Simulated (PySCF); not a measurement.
Species: C3H10GaNO2Si2.
Numbering: `[SiH3:1][N:2]([SiH3:3])[Ga@@H-:4]1[O:5][CH:6]=[CH:7][CH:8]=[O+:9]1`

Geometry (PBE0-D3(BJ)/def2-SVP, Å), atoms numbered from 1 in this order:
```
atom  x, y, z in Å
Si1   -2.773   -1.474   -0.121
N2    -1.364   -0.457    0.022
Si3   -1.435    1.229   -0.413
Ga4    0.225   -1.149    0.702
O5     0.960    0.268    1.821
C6     1.971    0.982    1.553
C7     2.773    0.898    0.414
C8     2.530   -0.022   -0.611
O9     1.608   -0.885   -0.651
H10   -3.891   -1.030    0.775
H11   -3.307   -1.476   -1.520
H12   -2.400   -2.872    0.254
H13   -2.297    1.418   -1.623
H14   -0.059    1.729   -0.723
H15   -1.996    2.094    0.674
H16    0.373   -2.546    1.354
H17    2.224    1.746    2.310
H18    3.614    1.584    0.313
H19    3.205   -0.009   -1.486
```

Definitions: NICS(0) = −σiso at the ring centroid; NICS(1) = −σiso and NICS(1)zz = −σzz at ±1 Å along the ring normal z. Level: GIAO PBE0/pcSseg-1 (PySCF, non-relativistic, gas phase) on the PBE0-D3(BJ)/def2-SVP geometry, one conformer. Spin–orbit coupling is left out although an atom past zinc is present.

Ring bond lengths (Å), with Mayer bond orders in brackets: Ga4–O5 1.949 (0.41), O5–C6 1.266 (1.41), C6–C7 1.396 (1.39), C7–C8 1.398 (1.37), C8–O9 1.264 (1.42), O9–Ga4 1.952 (0.42).

Q: What do the NICS probes read (ppm)?

A: 
```
              ring                                                              type  NICS(0)  NICS(1), two faces  NICS(1)zz, two faces  rms pucker (Å)  centre to ring atoms, mean (Å)
Ga4–O5–C6–C7–C8–O9  6-membered ring with Ga and 2 O; formal bonds 2 double, 4 single      3.1           0.0 / 0.1             3.3 / 2.8            0.00                            1.52
```

Q: What can be read from them?

A: 
- Ga4–O5–C6–C7–C8–O9: mean NICS(1)zz 3.0 ppm, deshielded. Ga4 has four or more neighbours, and the NICS criterion for π rings isn't applied.

Q: What field does 1 T along the ring normal induce along that normal at the second NICS(1) probe listed for ring Ga4–O5–C6–C7–C8–O9, 1 Å off the ring?

A: NICSzz × B0 = 2.8 ppm × 1 T = 3 μT, along the applied field.

Q: How shielded are the nuclei of the rings and their hydrogens (means over atoms taken as equivalent)?

A: 
```tsv
atoms	environment	σ isotropic (ppm)
Ga4	gallium bonded to N, 2 O and H	1552.8
O5 (×2)	oxygen bonded to C and Ga	7.5
C6 (×2)	carbon bonded to C, O and H	-6.4
C7	alkene CH carbon	76.5
H16	hydrogen on gallium	26.59
H17 (×2)	hydrogen on carbon	23.06
H18	vinylic hydrogen	25.79
```

Q: How do the values depend on the level or the medium?

A: 
| level | NICS(0), Ga4–O5–C6–C7–C8–O9 | mean NICS(1)zz, Ga4–O5–C6–C7–C8–O9 |
| --- | --- | --- |
| PBE0/pcSseg-1, gas | 3.1 | 3.0 |
| PBE0/pcSseg-1, IEF-PCM acetonitrile | 3.2 | 3.0 |
| PBE0/pcSseg-1, IEF-PCM cyclohexane | 3.2 | 3.0 |

The geometry is the same throughout; the continuum's cavity takes Bondi-type radii × 1.2.

The run took 80 s wall on Arm Neoverse V1, one thread, no GPU, on a shared host, and the process peaked at 1.3 GiB of memory. This is the whole shielding run at PBE0/pcSseg-1, SCF included.
